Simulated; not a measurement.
Charge is removed step by step from the 5d down level of Rn+, starting from [Xe] 4f14 5d(up 5, down 5) 6s2 6p5. Calculated with a radial shooting solver on a logarithmic mesh with Libxc functionals: non-relativistic Kohn-Sham, PBE, spin-polarised, spherical densities, point nucleus; open shells are filled with parallel spins first (spin-orbit coupling, left out, can overturn this in heavy ions); relativity is left out, which matters for an element this heavy.

removed (e),E - E(0) (eV),eigenvalue (eV),E minus straight line (eV)
0,0.000,-61.024,0.000
0.1,6.176,-62.495,-0.679
0.2,12.499,-63.979,-1.211
0.3,18.972,-65.475,-1.593
0.4,25.595,-66.984,-1.826
0.5,32.369,-68.504,-1.907
0.6,39.296,-70.035,-1.835
0.7,46.377,-71.578,-1.610
0.8,53.612,-73.132,-1.229
0.9,61.003,-74.697,-0.693
1,68.552,-76.272,0.000

Removing the whole electron costs 68.552 eV by Delta-SCF, against 61.024 eV from minus the eigenvalue at the starting occupation. Slater's transition state (half an electron removed) gives 68.504 eV. Integrating minus the eigenvalue over the occupation (Janak's theorem) gives 68.552 eV. The mean slope of the eigenvalue, de/dn, is 15.2 eV per electron.

Timing: 11 timed runs behind this took 0.23 s of wall time each, on one thread of Arm Neoverse V2. The hosts were shared, so the times are rough.
